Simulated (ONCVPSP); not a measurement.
Li: ONCV pseudisation with PBEsol, fully relativistic reference atom.

| Property | Result |
| --- | --- |
| Element | lithium |
| Generator | ONCVPSP 4.0.1 |
| Type | optimised norm-conserving Vanderbilt (ONCV) |
| Functional | PBEsol |
| Relativity | fully relativistic |
| Frozen core | [He] |
| Valence charge | 1 |
| Reference configuration | 2s1 |
| Partial waves | 2s: rc 2.30 bohr, ncon 4, nbas 9, qcut 3.3 1/bohr, 3 projectors, debl 3.9 Ha; p scattering state at 0.21 Ha: rc 2.20 bohr, ncon 4, nbas 9, qcut 3.1 1/bohr, 2 projectors, debl 3 Ha |
| Local potential | polynomial inside 1.95 bohr (lpopt 3, dvloc0 3 Ha) |
| Core correction | Teter function, fcfact 6, rcfact 1.45 |

Open shells are filled in proportion to 2j + 1.

**Question.** Estimate the cutoffs (Ha) at which the residual kinetic energy of the hardest occupied pseudo-wave falls to 1 and 0.1 mHa per electron.

**Answer.** 2.4 Ha and 3.6 Ha. The cutoffs count occupied waves only; projector 2 of the s channel, the hardest unoccupied one, needs 52 Ha at the loose tolerance.

**Question.** What does a ghost test show?

**Answer.** No bound ghost flagged; no localised positive-energy state flagged.

**Question.** Tests: 2s0.5; 2s0 2p1. Which has the largest error in its energy relative to the reference configuration, and how large is it?

**Answer.** 2s0.5, with +2.5 meV (all-electron minus pseudo) on +2.01 eV.

Timing: the ONCVPSP run behind this took 4.4 s on one thread (processor not recorded).
